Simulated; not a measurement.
The numbers below are computed, except where a source is named.
Am4+, configuration [Hg] 5f5.25 6p5.75 (fractional occupations, a model configuration). Code: a radial shooting solver on a logarithmic mesh with Libxc functionals. Model: scalar-relativistic Kohn-Sham, MS2 meta-GGA, spin-polarised, spherical densities, finite nucleus; open shells are filled with parallel spins first (spin-orbit coupling, left out, can overturn this in heavy ions); meta-GGA in the generalised Kohn-Sham scheme; Fermi nuclear charge, rms radius 5.9048 fm.

Unscreened Slater integrals over Kohn-Sham orbitals (hartree). They are taken over the spin-up orbitals. Empty in this configuration: 6d.

integral      value
F0(5f,5f)   0.76637
F2(5f,5f)   0.38490
F4(5f,5f)   0.25204
F6(5f,5f)   0.18521
F0(5f,6p)   0.62040
F2(5f,6p)   0.28111
G2(5f,6p)   0.18439
G4(5f,6p)   0.13760
F0(5f,6s)   0.70247
G3(5f,6s)   0.22447
F0(5f,5d)   0.88815
F2(5f,5d)   0.42525
F4(5f,5d)   0.27473
G1(5f,5d)   0.50604
G3(5f,5d)   0.31323
G5(5f,5d)   0.22373
F0(5f,6d)   0.49059
F2(5f,6d)   0.17656
F4(5f,6d)  0.096939
G1(5f,6d)  0.095297
G3(5f,6d)  0.075807
G5(5f,6d)  0.058500
F0(6p,6p)   0.55308
F2(6p,6p)   0.30507
F0(6p,6s)   0.59885
G1(6p,6s)   0.37670
F0(6p,5d)   0.67040
F2(6p,5d)   0.22849
G1(6p,5d)  0.066780
G3(6p,5d)  0.064409
F0(6p,6d)   0.46028
F2(6p,6d)   0.23066
G1(6p,6d)   0.25636
G3(6p,6d)   0.16315
F0(6s,6s)   0.66526
F0(6s,5d)   0.78059
G2(6s,5d)   0.13512
F0(6s,6d)   0.48128
G2(6s,6d)   0.13306
F0(5d,5d)    1.0942
F2(5d,5d)   0.58065
F4(5d,5d)   0.39618
F0(5d,6d)   0.51430
F2(5d,6d)   0.12619
F4(5d,6d)  0.056110
G0(5d,6d)  0.023309
G2(5d,6d)  0.030688
G4(5d,6d)  0.026484
F0(6d,6d)   0.40819
F2(6d,6d)   0.22293
F4(6d,6d)   0.15153

Derived for the open shells (J is the average intra-shell exchange parameter used in DFT+U). 5f: F4/F2 = 0.655, F6/F2 = 0.481, J = (286 F2 + 195 F4 + 250 F6)/6435 = 0.03194 hartree. 6p: J = F2/5 = 0.06101 hartree.

Timing: the calculation behind this needed 0.3 s (wall time) on one thread (processor not recorded).
